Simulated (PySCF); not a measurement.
Predicted microwave data (PBE0-D3(BJ)/def2-SVP geometry optimisation, gas phase in PySCF) for one isomer of C4H11NSi:

| Item | Value |
| --- | --- |
| Rotational constants | A = 4432, B = 1748, C = 1586 MHz |
| Dipole components | \|μa\| = 0.47 D, \|μb\| = 0.52 D, \|μc\| = 0.52 D |
| Inertial defect | -84.55 u·Å² |
| κ | -0.89 |

Task: Which structure is it? (One computed conformer of each.)
A. `[CH2:1]=[N:2][SiH2:3][CH2:4][CH2:5][CH3:6]` with C1–N2–Si3–C4 120°, N2–Si3–C4–C5 162°, Si3–C4–C5–C6 61°
B. `[CH3:1][C@H:2]1[CH2:3][NH:4][SiH2:5][CH2:6]1` with C1–C2–C3–N4 167°, C2–C3–N4–Si5 -27°, C3–N4–Si5–C6 5°, N4–Si5–C6–C2 19°
C. `[CH3:1][Si@H:2]1[CH2:3][CH2:4][CH2:5][NH:6]1` with C1–Si2–C3–C4 100°, Si2–C3–C4–C5 37°, C3–C4–C5–N6 -42°, C4–C5–N6–Si2 27°
D. `[CH2:1]=[CH:2][CH2:3][N:4]([CH3:5])[SiH3:6]` with C1–C2–C3–N4 12°, C2–C3–N4–C5 79°

Result: D. It is C=CCN(C)[SiH3], an asymmetric top, point group C1. The candidates at the same level (rigid rotor, commonest isotopes):

| SMILES | A (MHz) | B (MHz) | C (MHz) | μa (D) | μb (D) | μc (D) | Δ (u·Å²) | point group | rotor |
| --- | --- | --- | --- | --- | --- | --- | --- | --- | --- |
| C[Si@H]1CCCN1 | 4733 | 2290 | 1890 | 0.32 | 0.34 | 0.28 | -60.02 | C1 | asymmetric top |
| C=CCN(C)[SiH3] | 4432 | 1748 | 1586 | 0.47 | 0.52 | 0.52 | -84.55 | C1 | asymmetric top |
| C[C@H]1CN[SiH2]C1 | 5352 | 2202 | 1683 | 0.68 | 0.65 | 0.20 | -23.67 | C1 | asymmetric top |
| C=N[SiH2]CCC | 8324 | 1192 | 1136 | 0.17 | 0.39 | 1.09 | -39.95 | C1 | near-prolate asymmetric top |

`C[Si@H]1CCCN1` has B 31 % too high; `C=N[SiH2]CCC` has A 88 % too high; `C[C@H]1CN[SiH2]C1` has B 26 % too high. No structure here is proved a minimum.

Cost: 4 timed runs behind this (PBE0-D3(BJ)/def2-SVP geometry optimisation; inputs of 17 atoms) needed 40 s to 2.3 min of wall time each, on one thread (processor not recorded).
